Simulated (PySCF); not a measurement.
Screening by computed properties: pick the candidate that meets the target.

All species are isolated and taken at one optimised geometry, non-relativistic unless stated. Electronic properties by PySCF.

The conformers computed, where there is a choice (atom-mapped SMILES and torsion angles):
- `[CH3:1][S:2][SiH2:3][NH:4][CH:5]([CH3:6])[CH3:7]`: C1–S2–Si3–N4 64°, S2–Si3–N4–C5 -179°, Si3–N4–C5–C6 151°
- `[CH3:1][CH2:2][c:3]1[cH:4][cH:5][cH:6][n:7][n:8]1`: C1–C2–C3–C4 84°
- `[CH3:1][c+:2]1[cH:3][c:4]1[CH:5]([CH3:6])[CH3:7]`: C3–C4–C5–C6 -24°

Question: Wanted: HOMO energy above -6.3 eV (PBE0/def2-SVPD) and dipole moment below 2.7 D (PBE0/def2-SVPD), at GFN2-xTB geometries. Which candidate meets both?
A. `c1c([nH]cc1)F`
B. `CCc1cccnn1`
C. `CS[SiH2]NC(C)C`
D. `C/C(F)=C\C#N`

Answer: A. Computed values:
```
       species  HOMO energy  dipole moment
  C/C(F)=C\C#N     -8.03 eV         3.08 D
CS[SiH2]NC(C)C     -6.73 eV         2.28 D
    CCc1cccnn1     -6.50 eV         3.99 D
 c1c([nH]cc1)F     -6.20 eV         1.83 D
```

Question: Wanted: static isotropic polarisability between 77 au and 100 au (PBE0/def2-SVPD) and electronic spatial extent ⟨r²⟩ about the centre of nuclear charge above 800 bohr² (PBE0/def2-SVPD), at GFN2-xTB geometries. Which candidate meets both?
A. `C/C(F)=C\C#N`
B. `Fc1ccc[nH]1`
C. `C[C+]1C=C1C(C)C`
D. `n1nc(CC)ccc1`
E. `CS[SiH2]NC(C)C`

Answer: D. Computed values:
```
        species  static isotropic polarisability  electronic spatial extent ⟨r²⟩ about the centre of nuclear charge
    Fc1ccc[nH]1                          51.1 au                                                          459 bohr²
   C/C(F)=C\C#N                          54.0 au                                                          616 bohr²
C[C+]1C=C1C(C)C                          73.1 au                                                          919 bohr²
   n1nc(CC)ccc1                          81.4 au                                                          954 bohr²
 CS[SiH2]NC(C)C                         105.6 au                                                         1670 bohr²
```

Question: Wanted: lowest triplet excitation (Tamm–Dancoff) below 3 eV (TDA PBE0/def2-SVPD) and lowest singlet excitation below 6 eV (TDDFT PBE0/def2-SVPD), at GFN2-xTB geometries. Which candidate meets both?
A. `CCc1cccnn1`
B. `S(C)[SiH2]NC(C)C`
C. `C/C(F)=C\C#N`
D. `C[C+]1C=C1C(C)C`

Answer: A. Computed values:
```
         species  lowest triplet excitation (Tamm–Dancoff)  lowest singlet excitation
      CCc1cccnn1                                   2.66 eV                    3.42 eV
    C/C(F)=C\C#N                                   3.75 eV                    6.28 eV
S(C)[SiH2]NC(C)C                                   5.38 eV                    5.83 eV
 C[C+]1C=C1C(C)C                                   5.80 eV                    6.17 eV
```

Cost: 5 timed runs behind this (TDDFT PBE0/def2-SVPD; inputs of 10 to 20 atoms) took 12 to 54 s of wall time each (median 36 s), on one thread of various AMD EPYC, Arm Neoverse and Intel Xeon processors (where recorded). Some hosts were shared, so the times are rough.
